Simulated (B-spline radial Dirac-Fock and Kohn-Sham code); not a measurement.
**Radiative decay of the 2p3/2 hole in Rn⁺**

System: the Rn⁺ ion in the configuration 1s2 2s2 2p6 3s2 3p6 3d10 4s2 4p6 4d10 4f14 5s2 5p6 5d10 6s1 6p6 (an excited configuration).

Input file task.json (cfg lists n, l and occupation; rrms is the nuclear radius in fm):

```json
{"items": [{
  "Z": 86,
  "q": 1,
  "cfg": [[1, 0, 2], [2, 0, 2], [2, 1, 6], [3, 0, 2], [3, 1, 6], [3, 2, 10], [4, 0, 2], [4, 1, 6], [4, 2, 10], [4, 3, 14], [5, 0, 2], [5, 1, 6], [5, 2, 10], [6, 0, 1], [6, 1, 6]],
  "A": 222,
  "rrms": 5.6915,
  "do": ["binding", "quiet", "decay"],
  "holes": ["K", "L1", "L2", "L3", "M1", "M2", "M3", "M4", "M5", "N1", "N2", "N3", "N4", "N5", "N6", "N7"]
}]}
```

Run with: `python xray_run.py task.json out`

Model: independent-particle radiative and Coulomb Auger rates from relativistic LDA hole-state orbitals, with Dirac-Fock energies. Program: a radial atomic solver.

| line | multipole | energy (eV) | rate (s⁻¹) | share (%) |
| --- | --- | --- | --- | --- |
| L3-M1 | E1 | 10128.3 | 1.65e+14 | 4.19 |
| L3-M2 | E2 | 10453.5 | 2.02e+12 | 0.0513 |
| L3-M3 | E2 | 11074.5 | 1.83e+12 | 0.0464 |
| L3-M4 | E1 | 11596.6 | 3.09e+14 | 7.84 |
| L3-M5 | E1 | 11724.6 | 2.72e+15 | 68.9 |
| L3-N1 | E1 | 13512.9 | 4.17e+13 | 1.06 |
| L3-N4 | E1 | 14046.3 | 5.90e+13 | 1.50 |
| L3-N5 | E1 | 14075.5 | 5.37e+14 | 13.6 |
| L3-N7 | E2 | 14388.1 | 3.30e+12 | 0.0836 |
| L3-O1 | E1 | – | 9.83e+12 | 0.249 |
| L3-O4 | E1 | 14562.6 | 9.38e+12 | 0.238 |
| L3-O5 | E1 | 14567.1 | 8.48e+13 | 2.15 |
| L3-P1 | E1 | 14590.7 | 8.82e+11 | 0.0224 |

The listed lines hold 100.0 % of the radiative rate. A dash stands for an energy that rests on an unreliable hole state. The radiative width is 2.59 eV in the length form and 2.63 eV in the velocity form; the two differ because the transition energies are not eigenvalue differences of the potential that gave the orbitals.

Values without a named source are computed, but for edge energies of neutral atoms, which are taken from tables.
